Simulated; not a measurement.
WCp(NO)2(OMe) (C₆H₈N₂O₃W) was relaxed with PBE-D4 (def2-SVP) in these states: neutral singlet, neutral triplet. The geometries follow in no particular order.

In the def2 sets W takes a core potential; there is no spin–orbit coupling.

A:

Cartesian coordinates in Å:
```
W -0.087 -0.493 -0.521
C -0.783 0.748 1.433
C -1.941 0.239 0.738
C -2.009 0.882 -0.535
C -0.893 1.791 -0.635
C -0.154 1.703 0.580
H -0.459 0.466 2.443
H -2.652 -0.499 1.127
H -2.785 0.728 -1.296
H -0.657 2.435 -1.492
H 0.781 2.235 0.795
N -0.404 -1.081 -2.246
O -0.838 -1.364 -3.316
N -0.252 -2.202 0.146
O -0.561 -3.226 0.667
O 1.863 -0.161 -0.580
C 2.755 -0.482 0.452
H 2.502 0.018 1.422
H 3.782 -0.154 0.171
H 2.791 -1.582 0.646
```

B:

Cartesian coordinates in Å:
```
W -0.443 0.074 0.148
C 1.714 -0.807 0.652
C 1.062 -0.506 1.902
C 0.921 0.910 1.983
C 1.488 1.499 0.802
C 1.972 0.435 -0.014
H 1.982 -1.807 0.292
H 0.747 -1.237 2.657
H 0.445 1.459 2.805
H 1.527 2.569 0.567
H 2.427 0.544 -1.007
N -1.876 1.164 0.916
O -2.977 1.321 1.377
N -1.325 -1.497 0.266
O -1.776 -2.591 0.460
O -0.522 0.350 -1.767
C -1.203 -0.336 -2.790
H -0.474 -0.744 -3.526
H -1.869 0.373 -3.331
H -1.821 -1.172 -2.393
```

Task: Judge from the bond lengths which geometry belongs to which state (an estimate).

Result: A is the neutral singlet (W1–N12 1.850 Å, W1–C4 2.363 Å, W1–C5 2.425 Å); B is the neutral triplet (W1–N12 1.957 Å, W1–C4 2.434 Å, W1–C5 2.487 Å).

The restricted singlet is unstable towards broken spin symmetry in Hartree–Fock (as tested in another run); at PBE-D4/def2-SVP this wasn't settled. At PBE0-D4/def2-TZVP a singlet lies 0.60 eV below the neutral triplet.

Cost: of two timed runs behind this (PBE-D4/def2-SVP relaxation; inputs of 20 atoms), the shorter took 20 s of wall time and the longer 93 s, on one NVIDIA H100 GPU, with 2 threads of AMD EPYC 7R13. Launch command: `dft run in.yaml --threads 2 --pin off --events-out ev --progress --plain --max-ram 31744MiB --backend cuda --devices 0, --max-vram 18GiB`. The hosts and some GPUs were shared with other jobs. The program was a development build.
